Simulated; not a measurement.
Pu24+, 70 electrons, occupied as [Xe] 4f14 5d2.

Calculated with a radial shooting solver on a logarithmic mesh with Libxc functionals: non-relativistic Kohn-Sham, LDA (Slater exchange, Perdew-Wang correlation), spin-unpolarised, spherical densities, point nucleus; relativity is left out, which matters for an element this heavy.

Energy parts (hartree):
total: -26786.1413
kinetic: 26779.8813
electron-nucleus: -62026.1376
Hartree: 8876.9172
exchange-correlation: -416.8023

Orbitals (lengths in bohr, moments of r in powers of bohr; <r^-3> diverges for s and p1/2; r(90%) holds 90 % of the orbital's charge):
| orbital | occ. | eigenvalue (hartree) | r(90%) | <r^-3> | <1/r> |
|---|---|---|---|---|---|
| 1s | 2 | -3879.898 | 0.0286 | - | 93.40 |
| 2s | 2 | -693.7846 | 0.103 | - | 22.17 |
| 2p | 6 | -672.6059 | 0.0914 | 30090 | 22.22 |
| 3s | 2 | -191.8165 | 0.243 | - | 8.751 |
| 3p | 6 | -181.3888 | 0.235 | 6853 | 8.721 |
| 3d | 10 | -161.8750 | 0.211 | 1251 | 8.676 |
| 4s | 2 | -64.10373 | 0.503 | - | 4.000 |
| 4p | 6 | -59.24463 | 0.506 | 1811 | 3.929 |
| 4d | 10 | -50.16937 | 0.510 | 305.5 | 3.789 |
| 4f | 14 | -37.57801 | 0.505 | 80.34 | 3.573 |
| 5s | 2 | -28.47672 | 0.951 | - | 2.008 |
| 5p | 6 | -26.42037 | 0.979 | 536.0 | 1.944 |
| 5d | 2 | -22.70931 | 1.04 | 84.66 | 1.815 |

The highest occupied level is 5d at -617.95 eV. The density falls to 0.001 e/bohr^3 at r = 1.64 bohr.

Timing: the calculation behind this took 0.11 s of wall time on one thread (processor not recorded).
